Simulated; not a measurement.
All-electron atom: the francium ion Fr20+ in [Kr] 4d10 4f14 5s2 5p5. Method: Dirac Kohn-Sham, BLYP, spin-unpolarised, spherical densities, finite nucleus; open shells fill j = l - 1/2 first; Fermi nuclear charge, rms radius 5.6951 fm; computed with a radial shooting solver on a logarithmic mesh with Libxc functionals. Some entries of the table are withheld. Estimate them.

| orbital | occ. | eigenvalue (eV) | <r^2> (bohr^2) |
|---|---|---|---|
| 1s1/2 | 2 | -101569.1 | 0.0003058 |
| 2s1/2 | 2 | -18937.34 | 0.004544 |
| 2p1/2 | 2 | -18257.76 | 0.003163 |
| 2p3/2 | 4 | -15347.46 | 0.004335 |
| 3s1/2 | 2 | -5004.944 | 0.02936 |
| 3p1/2 | 2 | -4694.009 | 0.02650 |
| 3p3/2 | 4 | -4032.658 | 0.03270 |
| 3d3/2 | 4 | -3526.077 | 0.02471 |
| 3d5/2 | 6 | -3388.042 | 0.02637 |
| 4s1/2 | 2 | -1539.384 | 0.1375 |
| 4p1/2 | 2 | -1401.030 | (1) |
| 4p3/2 | 4 | -1232.157 | (2) |
| 4d3/2 | 4 | -1007.556 | (3) |
| 4d5/2 | 6 | -975.8588 | (4) |
| 4f5/2 | 6 | -681.7313 | (5) |
| 4f7/2 | 8 | -673.7822 | (6) |
| 5s1/2 | 2 | -626.8103 | 0.5593 |
| 5p1/2 | 2 | -572.1349 | 0.5984 |
| 5p3/2 | 3 | -527.5100 | 0.6962 |
| 5d3/2 | 0 | -442.0862 | 0.8063 |
| 5d5/2 | 0 | -434.1500 | 0.8377 |
| 6s1/2 | 0 | -343.4322 | 1.729 |

Answer. 
(1) 4p1/2 <r^2> (bohr^2): 0.1379
(2) 4p3/2 <r^2> (bohr^2): 0.1663
(3) 4d3/2 <r^2> (bohr^2): 0.1677
(4) 4d5/2 <r^2> (bohr^2): 0.1768
(5) 4f5/2 <r^2> (bohr^2): 0.1739
(6) 4f7/2 <r^2> (bohr^2): 0.1784

Timing: the calculation behind this took 0.2 s on one thread (processor not recorded).
